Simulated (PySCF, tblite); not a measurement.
Isomers of C7H10F2. Computed values, GFN2-xTB/tblite, gas phase, harmonic and unscaled. This tight-binding method is rough: wavenumbers can miss measured ones by several per cent, in bad cases by 10 to 20. One conformer each.

Electronic energies: PBE0/pcSseg-1 single points on the GFN2-xTB geometries (PySCF, gas phase).

| SMILES | electronic energy, lowest = 0 (kcal/mol) |
| --- | --- |
| C=CCC/C=C\C(F)F | 35.2 |
| F[C@@H]1C[C@]2(F)CC[C@H]1C2 | 0.0 |
| C=C=CC[C@H](C)C(F)F | 39.3 |
| F/C=C\CC1(CF)CC1 | 40.9 |
| FC(F)CC1=CCCC1 | 8.6 |
| F[C@@H]1[C@H]2CC[C@]1(F)CC2 | 1.9 |
| F[C@@H]1CCC2(CC2)[C@@H]1F | 22.6 |
| C=CCC/C=C/C(F)F | 33.6 |

How do GFN2-xTB zero-point energies change the relative energies?

| SMILES | ZPE (kcal/mol) | of it from modes above 1550 cm⁻¹ | electronic (kcal/mol) | with ZPE, lowest = 0 (kcal/mol) | lowest mode (cm⁻¹) | rings |
| --- | --- | --- | --- | --- | --- | --- |
| F[C@@H]1C[C@]2(F)CC[C@H]1C2 | 99.3 | 43.0 | 0.0 | 0.0 | 104 | 2 |
| F[C@@H]1[C@H]2CC[C@]1(F)CC2 | 99.2 | 43.0 | 1.9 | 1.9 | 142 | 2 |
| FC(F)CC1=CCCC1 | 97.0 | 45.2 | 8.6 | 6.3 | 26 | 1 |
| F[C@@H]1CCC2(CC2)[C@@H]1F | 97.7 | 43.2 | 22.6 | 21.1 | 24 | 2 |
| C=CCC/C=C/C(F)F | 94.8 | 48.1 | 33.6 | 29.1 | 21 | 0 |
| C=CCC/C=C\C(F)F | 95.0 | 48.2 | 35.2 | 31.0 | 16i | 0 |
| C=C=CC[C@H](C)C(F)F | 94.5 | 46.0 | 39.3 | 34.6 | 35 | 0 |
| F/C=C\CC1(CF)CC1 | 95.9 | 45.9 | 40.9 | 37.5 | 28 | 1 |

The zero-point energies span 4.8 kcal/mol, from `C=C=CC[C@H](C)C(F)F` to `F[C@@H]1C[C@]2(F)CC[C@H]1C2`. Slightly imaginary modes are left out of the zero-point energy: `C=CCC/C=C\C(F)F` 15.6i cm⁻¹. The order is unchanged.

And how do the electronic energies of GFN2-xTB itself compare?

`F[C@@H]1C[C@]2(F)CC[C@H]1C2` 0.0; `F[C@@H]1[C@H]2CC[C@]1(F)CC2` 2.6; `FC(F)CC1=CCCC1` 22.1; `F[C@@H]1CCC2(CC2)[C@@H]1F` 25.0; `C=CCC/C=C/C(F)F` 55.4; `C=CCC/C=C\C(F)F` 56.4; `C=C=CC[C@H](C)C(F)F` 58.0; `F/C=C\CC1(CF)CC1` 49.8 kcal/mol, lowest = 0. Against the energies above, taken from the same isomer `F[C@@H]1C[C@]2(F)CC[C@H]1C2`, the largest difference is 21.8 kcal/mol.

What do entropy and thermal enthalpy add at 298.15 K and 1 bar (rigid rotor, harmonic oscillator, one conformer each)?

| SMILES | point group | symmetry number | S (cal/(mol K)) | H − H(0) (kcal/mol) | ZPE + H − H(0) − TS (kcal/mol) |
| --- | --- | --- | --- | --- | --- |
| F[C@@H]1C[C@]2(F)CC[C@H]1C2 | C1 | 1 | 83.6 | 5.11 | 79.5 |
| F[C@@H]1[C@H]2CC[C@]1(F)CC2 | C1 | 1 | 83.9 | 5.20 | 79.4 |
| FC(F)CC1=CCCC1 | C1 | 1 | 96.3 | 6.25 | 74.6 |
| C=C=CC[C@H](C)C(F)F | C1 | 1 | 101.7 | 7.15 | 71.3 |
| F/C=C\CC1(CF)CC1 | C1 | 1 | 99.0 | 6.63 | 73.0 |

Not tabulated: `F[C@@H]1CCC2(CC2)[C@@H]1F` (lowest mode only 24 cm⁻¹); `C=CCC/C=C/C(F)F` (lowest mode only 21 cm⁻¹); `C=CCC/C=C\C(F)F` (lowest mode only 16i cm⁻¹).

Wall times with 19 atoms in the input: PBE0/pcSseg-1 NMR shielding in PySCF (8 runs), 61 to 81 s each. They ran on one thread of Arm Neoverse N1. The hosts were shared with other jobs, which can slow a run.
